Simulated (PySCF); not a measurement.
A side-by-side comparison of computed properties.

First species: C4H13NSSi.
Atom-mapped SMILES: `[CH3:1][S:2][SiH2:3][NH:4][CH:5]([CH3:6])[CH3:7]` (hydrogens: H8, H9, H10 on C1; H11, H12 on Si3; H13 on N4; H14 on C5; H15, H16, H17 on C6; H18, H19, H20 on C7)

Geometry (GFN2-xTB, Å), atoms numbered from 1 in this order:
```xyz
20
C4H13NSSi angstrom
C      3.4277    0.2042   -0.3522
S      2.6870    1.4765    0.7175
Si     0.7263    1.5928   -0.1451
N      0.0027    0.0661    0.1136
C     -1.3250   -0.2805   -0.3499
C     -1.3994   -1.7833   -0.6111
C     -2.3988    0.1571    0.6460
H      3.5185    0.5921   -1.3620
H      2.8095   -0.6872   -0.3435
H      4.4102   -0.0166    0.0512
H      0.1511    2.7727    0.4946
H      0.8500    1.7660   -1.5900
H      0.2444   -0.4417    0.9546
H     -1.4769    0.2578   -1.2909
H     -2.3691   -2.0480   -1.0241
H     -0.6268   -2.0801   -1.3158
H     -1.2533   -2.3344    0.3161
H     -2.2610   -0.3540    1.5966
H     -2.3329    1.2288    0.8157
H     -3.3895   -0.0778    0.2660
```

Second species: p-phenylenediamine, C₆H₈N₂.
Structure used (GFN2-xTB), in Å, numbered top down from 1:
```
atom  x, y, z in Å
N1    -2.765    0.411   -0.050
C2    -1.391    0.196   -0.022
C3    -0.650    0.473    1.124
C4     0.723    0.333    1.129
C5     1.401   -0.089   -0.012
N6     2.790   -0.158   -0.030
C7     0.659   -0.372   -1.157
C8    -0.713   -0.231   -1.162
H9    -3.263   -0.103   -0.760
H10   -3.219    0.392    0.850
H11   -1.160    0.800    2.019
H12    1.282    0.550    2.028
H13    3.223   -0.269    0.874
H14    3.179   -0.765   -0.735
H15    1.169   -0.705   -2.050
H16   -1.273   -0.455   -2.059
```

Levels: PBE0/def2-SVPD for dipole moment, HOMO energy, LUMO energy, HOMO–LUMO gap, static isotropic polarisability and electronic spatial extent ⟨r²⟩ about the centre of nuclear charge; TDDFT PBE0/def2-SVPD for lowest singlet excitation; TDA PBE0/def2-SVPD for lowest triplet excitation (Tamm–Dancoff); GFN2-xTB for rotational constant A and rotational constant C. Geometries: GFN2-xTB. Each structure is a single optimised conformer of the isolated species, non-relativistic unless stated; the electronic structure was computed with PySCF and density fitting.

Dipoles, sizes and rotational constants follow the conformer. The torsions of the flexible species, by atom-mapped SMILES:
- `[CH3:1][S:2][SiH2:3][NH:4][CH:5]([CH3:6])[CH3:7]`: C1–S2–Si3–N4 64°, S2–Si3–N4–C5 -179°, Si3–N4–C5–C6 151°
- `[NH2:1][c:2]1[cH:3][cH:4][c:5]([NH2:6])[cH:7][cH:8]1`: H–N1–C2–C3 -159°, H–N1–C2–C3 -24°, H–N6–C5–C4 25°, H–N6–C5–C4 159°

| property | column X | column Y |
| --- | --- | --- |
| dipole moment | 2.28 D | 1.81 D |
| HOMO energy | -6.73 eV | -5.07 eV |
| LUMO energy | 0.33 eV | -0.02 eV |
| HOMO–LUMO gap | 7.06 eV | 5.05 eV |
| lowest singlet excitation | 5.83 eV | 4.16 eV |
| lowest triplet excitation (Tamm–Dancoff) | 5.38 eV | 3.21 eV |
| static isotropic polarisability | 105.6 au | 89.0 au |
| electronic spatial extent ⟨r²⟩ about the centre of nuclear charge | 1670 bohr² | 983 bohr² |
| rotational constant A | 3.433 GHz | 5.594 GHz |
| rotational constant C | 0.718 GHz | 1.184 GHz |

Q: Which column belongs to which species?

A: Column X is the first species and column Y the second. The first has 20 atoms and 74 electrons, the second 16 and 58.

Q: How does each property change from the first species to the second?

A: dipole moment -0.47 D; HOMO energy +1.66 eV; LUMO energy -0.35 eV; HOMO–LUMO gap -2.01 eV; lowest singlet excitation -1.67 eV; lowest triplet excitation (Tamm–Dancoff) -2.17 eV; static isotropic polarisability -16.6 au; electronic spatial extent ⟨r²⟩ about the centre of nuclear charge -687 bohr²; rotational constant A +2.161 GHz; rotational constant C +0.466 GHz.

On the first: The vertical singlet–triplet gap S1 − T1 is 0.45 eV (TDDFT singlet less Tamm–Dancoff triplet). In wavenumbers S1 is 47000 cm⁻¹ (1 eV = 8065.54 cm⁻¹).

On the second: The vertical singlet–triplet gap S1 − T1 is 0.95 eV (TDDFT singlet less Tamm–Dancoff triplet; S1: HOMO→LUMO, weight 0.95; T1: HOMO→LUMO, weight 0.98). No computed singlet falls in the visible range (750 to 380 nm, 1.65 to 3.26 eV); S1 lies 0.90 eV above its blue end.

Timing: of two timed runs behind this (TDDFT PBE0/def2-SVPD; inputs of 16 to 20 atoms), the shorter took 37 s of wall time and the longer 54 s, on one thread of Arm Neoverse V1 or Arm Neoverse V2. The hosts were shared with other jobs.
